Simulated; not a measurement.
Reaction (isomerisation): `[SiH3]CBS` → `BC[SiH2]S`

Computed with an electronic-structure code on PBE0-D4/def2-TZVP structures; ΔE is electronic, products minus reactants. CCSD(T)/CBS adds triple-zeta CCSD(T) − MP2 to the extrapolated MP2 energy (def2 sets, frozen cores). Functionals use def2-TZVPP. One conformer a species, not always the lowest.

`[SiH3]CBS`:

Cartesian coordinates in Å:
```
Si 1.462 -0.276 -0.147
C -0.170 -0.146 0.792
B -1.343 -0.291 -0.207
S -2.139 1.061 -1.052
H 1.620 0.892 -1.052
H 2.598 -0.295 0.813
H 1.505 -1.520 -0.960
H -0.148 0.812 1.319
H -0.160 -0.958 1.526
H -1.761 -1.363 -0.534
H -1.464 2.085 -0.498
```

`BC[SiH2]S`:

Cartesian coordinates in Å:
```
B -1.672 -0.855 -0.005
C -0.579 0.013 0.633
Si 0.913 0.017 -0.526
S 2.591 1.012 0.351
H -1.731 -2.028 0.226
H -2.442 -0.387 -0.795
H -0.184 -0.365 1.581
H -0.842 1.072 0.725
H 0.545 0.661 -1.812
H 1.408 -1.358 -0.778
H 1.994 2.216 0.401
```

```csv
level,ΔE (kJ/mol)
r2SCANh-D4,39.5
HF/def2-SVP,40.6
```

(1) What does CCSD(T)/CBS give? (Best estimate.)

Largest T1 diagnostic among the species: 0.013.

## Answers

(1) Computed: +36.7 kJ/mol. The listed levels differ from it by 2.8, 3.9 kJ/mol.

From PBE to PBE0 (25 % exact exchange), in def2-TZVPP and without D4, ΔE moves by −3.4 kJ/mol. At CCSD(T), def2-SVP lies +23.3 kJ/mol from the extrapolated value and def2-TZVPP +3.7 kJ/mol. In def2-TZVPP, CCSD(T) changes the Hartree–Fock value by +11.3 kJ/mol (the triples alone add +2.2 kJ/mol) and MP2 changes it by +9.8 kJ/mol.

CCSD(T)/CBS has its own doubt, a few kJ/mol and more with outer-core shells, so smaller differences from it don't rank the levels.

Wall times of runs on species here (11 atoms): CCSD(T)/def2-SVP single point (2 runs), 4.3 to 4.4 s each; PBE0-D4/def2-TZVPP single point (2 runs), 4.7 to 4.9 s each; r2SCANh-D4/def2-TZVPP single point (2 runs), 8 to 8.5 s each; PBE0-D4/def2-TZVP relaxation (2 runs), 56 to 63 s each; PBE0-D4/def2-TZVP vibrational analysis (2 runs), 3.4 to 3.5 min each; CCSD(T)/def2-TZVPP single point (2 runs), 7.6 to 8.1 min each. They ran on 2 threads of Arm Neoverse V1. The hosts were shared, and the program was a development build.
